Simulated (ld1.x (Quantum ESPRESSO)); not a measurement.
## Plane-wave convergence, PAW potential for H (Z = 1)

ld1.x (Quantum ESPRESSO) 7.5 input, shortened:

```
&input
   title='H', zed=1., rel=1, dft='WC', iswitch=3,
   config='1s1 2p-2'
 /
 &inputp
   pseudotype=3, lpaw=.true., tm=.true., lloc=1,
   nlcc=.false.,
   which_augfun='BESSEL', rmatch_augfun=0.65
 /
3
1S  1  0   1.00   0.00  0.75  0.90  0.0
1S  1  0   0.00   2.75  0.75  0.90  0.0
2P  2  1  -2.00   0.10  0.80  0.80  0.0
 &test
   configts(1)='1s1'
 /
```

The pseudo-atom Hamiltonian at the reference potential is diagonalised in spherical Bessel functions j_l(qr) that vanish at 20 bohr, with q² up to the cutoff. All-electron valence levels (Ry): 1s -0.4680.

How do the lowest levels (Ry) of each channel move with the cutoff, and are there ghosts?

| cutoff (Ry) | s #1 | p #1 | d #1 | f #1 | f #2 | Σ f·Δε (mRy) |
| --- | --- | --- | --- | --- | --- | --- |
| 8 | -0.4183 | 0.0302 | 0.0772 | 0.1193 | 0.2589 | 49.7 |
| 10 | -0.4310 | 0.0302 | 0.0772 | 0.1193 | 0.2589 | 36.9 |
| 12 | -0.4409 | 0.0302 | 0.0772 | 0.1193 | 0.2589 | 27.1 |
| 15 | -0.4484 | 0.0302 | 0.0772 | 0.1193 | 0.2589 | 19.6 |
| 18 | -0.4564 | 0.0302 | 0.0772 | 0.1193 | 0.2589 | 11.6 |
| 21 | -0.4600 | 0.0302 | 0.0772 | 0.1193 | 0.2589 | 8.0 |
| 30 | -0.4650 | 0.0302 | 0.0772 | 0.1193 | 0.2589 | 2.9 |
| 35 | -0.4665 | 0.0302 | 0.0772 | 0.1193 | 0.2589 | 1.5 |
| 40 | -0.4673 | 0.0302 | 0.0772 | 0.1193 | 0.2589 | 0.7 |
| 45 | -0.4676 | 0.0302 | 0.0772 | 0.1193 | 0.2589 | 0.4 |
| 50 | -0.4678 | 0.0302 | 0.0772 | 0.1193 | 0.2589 | 0.2 |
| 400 | -0.4680 | 0.0302 | 0.0772 | 0.1193 | 0.2589 | 0.0 |

Result: no extra level below or beside the all-electron valence levels (s, p, d, f tested); 10 mRy is reached at 21 Ry and 1 mRy at 40 Ry.

The run behind this took 0.37 s on one thread (processor not recorded).
